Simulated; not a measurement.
Values are calculated unless marked as measured or tabulated.
The mendelevium ion Md+, 100 electrons, occupied as [Rn] 5f13 7s1.

Code: a radial shooting solver on a logarithmic mesh with Libxc functionals. Model: Dirac Kohn-Sham, PBE, spin-unpolarised, spherical densities, finite nucleus; open shells are shared between the two j in proportion to 2j + 1; Fermi nuclear charge, rms radius 5.89 fm (estimated from 0.836 A^(1/3) + 0.57 fm).

Energy parts (hartree):
part                       energy
total                 -35810.8923
kinetic                46422.9725
electron-nucleus      -94822.2253
Hartree                13160.2119
exchange-correlation    -571.8513

Orbitals (lengths in bohr, moments of r in powers of bohr):
orbital     occ.  eigenvalue (hartree)      <r>
1s1/2          2             -5356.973  0.01181
2s1/2          2             -1038.044  0.04866
2p1/2          2             -1005.958  0.03877
2p3/2          4             -779.6448  0.05031
3s1/2          2             -269.6762   0.1274
3p1/2          2             -254.5996   0.1188
3p3/2          4             -201.1954   0.1394
3d3/2          4             -177.4653   0.1196
3d5/2          6             -167.2851   0.1255
4s1/2          2             -72.37489   0.2746
4p1/2          2             -65.30226   0.2712
4p3/2          4             -50.74070   0.3103
4d3/2          4             -39.58280   0.3037
4d5/2          6             -37.01253   0.3148
4f5/2          6             -22.30877   0.2970
4f7/2          8             -21.59053   0.3023
5s1/2          2             -16.82665   0.5568
5p1/2          2             -13.87877   0.5726
5p3/2          4             -10.07776   0.6546
5d3/2          4              -5.76415   0.7142
5d5/2          6              -5.20425   0.7422
6s1/2          2              -2.50785    1.233
6p1/2          2              -1.63079    1.375
6p3/2          4              -1.05980    1.667
5f5/2    5.57143              -0.49104    1.065
5f7/2    7.42857              -0.41226    1.111
7s1/2          1              -0.35543    3.460

The highest occupied level is 7s1/2 at -9.672 eV. Summed over all electrons, <r^2> = 66.24 bohr^2, which gives a Langevin (diamagnetic) susceptibility term of -52.5 x 10^-6 cm^3/mol. The density falls to 0.001 e/bohr^3 at r = 4.33 bohr.

The run behind this took 0.18 s of wall time on one thread (processor not recorded).
